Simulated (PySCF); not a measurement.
The aim was a calculation of C₄H₁₂ClNSi (SMILES CN(C)[Si](C)(C)Cl), singlet, geometry from GFN2-xTB with CASSCF(6,4)/STO-3G (PySCF).

Here is a job for PySCF.
```python
from pyscf import gto, scf, mcscf
import numpy

mol = gto.M(
    atom='''
C     2.049905    0.915803    0.402856
N     1.176427    0.147229   -0.454846
C     1.695774    0.047188   -1.798724
Si   -0.500691   -0.068570   -0.109062
C    -1.606509    1.461512   -0.413051
C    -1.143710   -1.561043   -1.093483
Cl   -0.600795   -0.492528    1.882122
H     1.661572    0.921532    1.416974
H     2.146870    1.951330    0.055987
H     3.044818    0.463240    0.411058
H     1.781352    1.033142   -2.270946
H     1.044081   -0.573682   -2.404982
H     2.690637   -0.405464   -1.774934
H    -2.643733    1.265182   -0.157477
H    -1.578043    1.768135   -1.454990
H    -1.279848    2.307433    0.186544
H    -0.444472   -2.391022   -1.066423
H    -1.323984   -1.307421   -2.132885
H    -2.083815   -1.910827   -0.678807
''',
    basis='sto-3g',
    charge=0,
    spin=0,
    verbose=3,
)

mf = scf.RHF(mol)
mf.kernel()
mc = mcscf.CASSCF(mf, 4, 7)
mc.fix_spin_(ss=0.0)
mc.kernel()
occ = numpy.linalg.eigvalsh(mc.fcisolver.make_rdm1(mc.ci, mc.ncas, mc.nelecas))[::-1]
ss = mc.fcisolver.spin_square(mc.ci, mc.ncas, mc.nelecas)[0]
print('natural occupations', occ.round(4), ' <S^2>', round(ss, 4))
```

What the program printed (banner, timings and long lists left out):

```
converged SCF energy = -950.660939758392
Traceback (most recent call last):
  File "input.py", line 36, in <module>
  File "site-packages/pyscf/mcscf/mc1step.py", line 870, in kernel
  File "site-packages/pyscf/mcscf/casci.py", line 875, in check_sanity
  File "site-packages/pyscf/mcscf/casci.py", line 825, in ncore
AssertionError
```

Find the mistake and give the fix.

The active electrons leave an odd number for the core. The run stops with an error: `AssertionError`. Mend: 6 active electrons.
```diff
 mf.kernel()
-mc = mcscf.CASSCF(mf, 4, 7)
+mc = mcscf.CASSCF(mf, 4, 6)
 mc.fix_spin_(ss=0.0)
```
The mended run converges to -950.67464 Eh.
